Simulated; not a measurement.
Born–Oppenheimer molecular dynamics of CH7BClN (11 atoms, charge 0, multiplicity 1). It starts at the highest image of a converged band. Of that band: Beside the main top the profile has a ripple of under 15 meV (maxima at images 2, 4), which may be a very shallow well or noise. Neighbouring images differ by up to 2.0 eV, so the band resolves the path poorly. A vibrational analysis at the climbing image gives one clearly imaginary mode, 1362i cm⁻¹: a first-order saddle point.

The calculation used RKS PBE0-D4/6-31G* in the program.

```json
{
  "ensemble": "NVE (velocity Verlet)",
  "time step": "0.5 fs",
  "steps asked": "200",
  "starting velocities drawn for": "100 K",
  "seed": "5228"
}
```

Frames 5 fs apart, positions in Å, forces in eV/Å.

Velocities at 10.0 fs (Å/ps):

```
B -1.19 -1.44 1.00
H 12.90 -0.62 -0.12
Cl 0.20 -0.05 -0.12
H -1.61 -1.12 0.73
N -1.26 -1.67 -0.64
H 0.40 2.17 -7.98
C -0.80 3.26 -0.10
H -0.99 -4.14 2.66
H 12.00 8.50 -4.99
H 0.27 -3.04 -5.96
H 9.69 -0.04 19.04
```

```xyz
11
Properties=species:S:1:pos:R:3:forces:R:3 time_fs=10.0 energy_less_start_eV=0.051 T=56
B 0.013 0.337 0.426 0.45 0.32 0.33
H 0.553 0.062 1.656 0.27 0.11 0.39
Cl 0.851 -0.871 -0.639 -0.13 0.05 -0.11
H -1.129 0.155 0.711 -0.20 0.12 -0.23
N 0.487 1.809 0.312 0.47 -0.70 -0.19
H 1.376 1.848 -0.184 -0.14 0.13 0.08
C -0.416 2.866 -0.045 -0.47 0.37 0.07
H 0.027 3.849 0.167 -0.03 -0.10 -0.08
H -0.727 2.830 -1.100 0.05 0.02 0.01
H -1.320 2.775 0.568 0.02 0.05 -0.05
H 0.729 0.993 1.492 -0.30 -0.38 -0.21
11
Properties=species:S:1:pos:R:3:forces:R:3 time_fs=15.0 energy_less_start_eV=-0.015 T=113
B 0.013 0.336 0.433 0.40 0.99 -0.24
H 0.645 0.071 1.709 0.02 -0.18 0.41
Cl 0.852 -0.872 -0.639 -0.18 0.08 0.17
H -1.148 0.160 0.695 0.22 0.02 0.02
N 0.484 1.797 0.306 -0.48 -0.04 -0.38
H 1.353 1.866 -0.205 0.24 -0.03 -0.04
C -0.423 2.882 -0.047 0.15 -0.50 -0.15
H 0.030 3.847 0.183 0.04 0.13 0.13
H -0.670 2.875 -1.119 -0.17 0.02 0.05
H -1.335 2.768 0.539 -0.16 0.11 -0.03
H 0.741 0.929 1.555 -0.07 -0.61 0.06
11
Properties=species:S:1:pos:R:3:forces:R:3 time_fs=20.0 energy_less_start_eV=-0.245 T=311
B 0.021 0.356 0.433 0.29 1.51 -1.49
H 0.744 0.012 1.864 -0.10 -0.81 0.34
Cl 0.851 -0.871 -0.639 -0.16 0.18 0.56
H -1.130 0.169 0.685 0.09 -0.12 0.32
N 0.475 1.782 0.292 -0.49 -0.05 -0.91
H 1.355 1.878 -0.218 -0.20 -0.13 0.25
C -0.428 2.890 -0.050 0.28 -0.31 0.14
H 0.034 3.856 0.222 -0.15 -0.28 0.03
H -0.648 2.925 -1.128 -0.12 -0.01 0.04
H -1.373 2.786 0.499 0.16 0.02 -0.08
H 0.743 0.755 1.640 0.41 0.01 0.78
11
Properties=species:S:1:pos:R:3:forces:R:3 time_fs=25.0 energy_less_start_eV=-0.826 T=810
B 0.035 0.408 0.403 -0.51 0.53 -1.69
H 0.826 -0.187 2.094 0.12 -0.33 0.33
Cl 0.849 -0.869 -0.635 -0.08 0.41 0.77
H -1.083 0.153 0.744 0.16 -0.02 0.22
N 0.457 1.767 0.266 -0.53 -0.19 -0.53
H 1.347 1.867 -0.195 0.31 0.08 -0.11
C -0.427 2.890 -0.052 0.02 -0.34 0.15
H 0.017 3.827 0.275 0.16 0.24 0.07
H -0.650 2.971 -1.126 0.16 -0.08 0.01
H -1.389 2.803 0.451 -0.06 -0.24 0.22
H 0.830 0.536 1.899 0.25 -0.06 0.56
11
Properties=species:S:1:pos:R:3:forces:R:3 time_fs=30.0 energy_less_start_eV=-1.201 T=1132
B 0.036 0.467 0.337 -1.39 -2.59 -0.60
H 0.928 -0.458 2.391 0.14 0.50 0.09
Cl 0.847 -0.865 -0.625 0.03 0.54 0.70
H -1.001 0.137 0.849 0.12 0.18 -0.14
N 0.434 1.752 0.228 1.34 1.82 -0.88
H 1.366 1.868 -0.176 -0.33 0.09 -0.02
C -0.426 2.887 -0.049 -0.18 0.47 0.71
H 0.021 3.822 0.334 -0.11 -0.26 -0.16
H -0.622 3.001 -1.122 0.12 -0.02 -0.01
H -1.403 2.770 0.442 0.21 -0.15 0.01
H 0.979 0.294 2.294 0.05 -0.59 0.29
11
Properties=species:S:1:pos:R:3:forces:R:3 time_fs=35.0 energy_less_start_eV=-1.352 T=1263
B 0.011 0.476 0.257 -0.44 -1.96 0.29
H 1.056 -0.714 2.725 -0.03 -0.44 0.02
Cl 0.845 -0.857 -0.611 0.16 0.23 0.32
H -0.906 0.152 0.930 -0.55 0.01 -0.19
N 0.429 1.763 0.177 0.96 0.78 -0.34
H 1.357 1.895 -0.183 0.35 0.15 -0.46
C -0.429 2.889 -0.035 -0.10 0.16 -0.03
H 0.012 3.791 0.374 0.03 0.39 0.19
H -0.570 3.028 -1.116 -0.24 0.18 0.12
H -1.388 2.703 0.442 -0.21 0.07 0.02
H 1.149 0.012 2.748 0.07 0.43 0.06
11
Properties=species:S:1:pos:R:3:forces:R:3 time_fs=40.0 energy_less_start_eV=-1.394 T=1298
B -0.025 0.446 0.184 0.22 1.20 1.19
H 1.193 -0.981 3.071 0.00 0.00 -0.01
Cl 0.844 -0.847 -0.595 0.42 -0.51 -0.19
H -0.916 0.177 0.953 -0.21 0.06 -0.65
N 0.442 1.786 0.118 0.66 -1.66 -0.36
H 1.373 1.946 -0.272 -0.42 -0.13 -0.12
C -0.433 2.898 -0.018 -0.16 0.84 0.20
H -0.007 3.811 0.442 -0.29 -0.27 -0.02
H -0.570 3.098 -1.089 -0.35 0.26 0.04
H -1.401 2.653 0.440 0.13 0.22 -0.09
H 1.323 -0.263 3.215 0.00 0.01 0.00
11
Properties=species:S:1:pos:R:3:forces:R:3 time_fs=45.0 energy_less_start_eV=-1.451 T=1347
B -0.056 0.438 0.134 0.80 2.41 0.83
H 1.331 -1.238 3.413 0.13 0.53 0.20
Cl 0.846 -0.841 -0.581 0.58 -1.00 -0.39
H -0.990 0.211 0.841 -0.31 0.01 -0.36
N 0.463 1.784 0.055 -1.30 -1.16 -0.19
H 1.339 1.972 -0.408 0.16 -0.25 -0.19
C -0.441 2.920 0.000 -0.13 -0.05 -0.30
H -0.072 3.800 0.522 0.24 0.14 0.26
H -0.641 3.220 -1.044 0.07 -0.04 0.16
H -1.403 2.644 0.427 -0.11 -0.07 0.19
H 1.496 -0.547 3.684 -0.13 -0.53 -0.21
11
Properties=species:S:1:pos:R:3:forces:R:3 time_fs=50.0 energy_less_start_eV=-1.551 T=1433
B -0.072 0.479 0.103 0.16 0.58 0.15
H 1.477 -1.464 3.766 -0.11 -0.34 -0.22
Cl 0.852 -0.842 -0.568 0.36 -0.74 -0.12
H -1.124 0.252 0.639 0.17 0.14 -0.14
N 0.466 1.766 -0.014 -1.38 1.28 -0.50
H 1.305 1.938 -0.566 -0.17 -0.25 0.28
C -0.451 2.943 0.016 0.09 -0.36 0.72
H -0.097 3.788 0.640 0.22 -0.43 -0.23
H -0.700 3.338 -0.975 0.33 -0.14 -0.17
H -1.410 2.628 0.448 0.23 -0.07 0.02
H 1.661 -0.860 4.139 0.10 0.34 0.21
11
Properties=species:S:1:pos:R:3:forces:R:3 time_fs=55.0 energy_less_start_eV=-1.520 T=1406
B -0.085 0.531 0.075 -0.64 -1.72 -0.56
H 1.621 -1.696 4.116 -0.01 -0.02 -0.03
Cl 0.860 -0.847 -0.556 0.03 -0.19 0.23
H -1.224 0.323 0.411 0.39 0.07 0.29
N 0.445 1.768 -0.089 -1.06 2.38 -0.18
H 1.259 1.858 -0.679 0.21 0.30 0.21
C -0.458 2.958 0.042 0.74 -0.89 -0.08
H -0.062 3.708 0.725 0.31 0.16 0.01
H -0.688 3.421 -0.928 0.18 -0.13 0.11
H -1.386 2.594 0.478 -0.15 0.01 -0.03
H 1.827 -1.167 4.595 0.01 0.02 0.02
11
Properties=species:S:1:pos:R:3:forces:R:3 time_fs=60.0 energy_less_start_eV=-1.491 T=1382
B -0.108 0.552 0.034 0.27 -1.07 -1.26
H 1.767 -1.919 4.467 0.18 0.35 0.46
Cl 0.868 -0.853 -0.543 -0.21 0.20 0.39
H -1.256 0.402 0.253 -0.25 -0.29 0.67
N 0.406 1.805 -0.168 -0.40 0.00 0.09
H 1.246 1.847 -0.733 0.07 0.65 0.30
C -0.451 2.958 0.070 0.95 -0.01 0.14
H 0.027 3.640 0.795 -0.25 0.00 -0.22
H -0.639 3.483 -0.869 -0.20 0.20 0.02
H -1.380 2.569 0.499 0.03 0.32 -0.13
H 1.991 -1.482 5.049 -0.18 -0.35 -0.46
11
Properties=species:S:1:pos:R:3:forces:R:3 time_fs=65.0 energy_less_start_eV=-1.587 T=1464
B -0.128 0.549 -0.033 0.01 0.10 -1.04
H 1.923 -2.122 4.845 -0.11 -0.16 -0.33
Cl 0.875 -0.859 -0.528 -0.29 0.32 0.30
H -1.304 0.423 0.239 0.59 -0.25 0.32
N 0.360 1.842 -0.246 0.32 -2.10 0.00
H 1.251 1.976 -0.716 -0.15 0.18 0.31
C -0.427 2.959 0.098 -0.24 1.36 -0.41
H 0.077 3.588 0.833 -0.07 0.19 0.23
H -0.627 3.578 -0.794 -0.12 0.04 0.20
H -1.377 2.607 0.499 -0.06 0.14 0.09
H 2.144 -1.818 5.475 0.11 0.16 0.33
```

Of the whole run (100 fs, mean temperature of the second half 1360 K): The conserved energy stayed within 0.053 meV per atom of its start (net change 0.011 meV per atom), so the integration is sound. The kinetic energy rose, since the run started high on the potential surface and went downhill. It ends in pieces (CH5BClN + H2), so much of that is their flight and rotation, not heat. A run of 0.1 ps of so small a system gives no equilibrium averages. The orbitals stay closed-shell, which can raise the energy where a bond breaks towards radicals; this wasn't checked here.

Time of the run: 11 min on 1 thread of Arm Neoverse V1, on a shared host, peak memory 0.18 GiB.
